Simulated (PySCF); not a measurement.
## Cm (curium, neutral) across methods

[Rn] 5f7 6d2 7s1, high-spin 11F determinant (an excited configuration). Computed with PySCF 2.14 in cc-pVDZ-X2C, with the spin-free X2C one-electron Hamiltonian (Gaussian nucleus).

```
method   E (hartree)  mean ε 5f α (eV)  mean ε 7s α (eV)  mean ε 6d α (eV)  Σ⟨r²⟩ (bohr²)    ⟨S²⟩
r2SCAN     -31227.45            -7.178            -4.581            -2.450          92.32  30.002
   LDA     -31210.43            -7.052            -4.714            -2.267          92.64  30.001
  PBE0     -31227.58            -9.010            -4.989            -3.056          92.30  30.002
   UHF  -31218.94075           -14.684            -6.087            -5.238          93.07  30.004
   PBE     -31228.47            -6.941            -4.498            -2.223          92.88  30.002
```

Spin-orbit coupling, absent here, splits the open shell strongly.
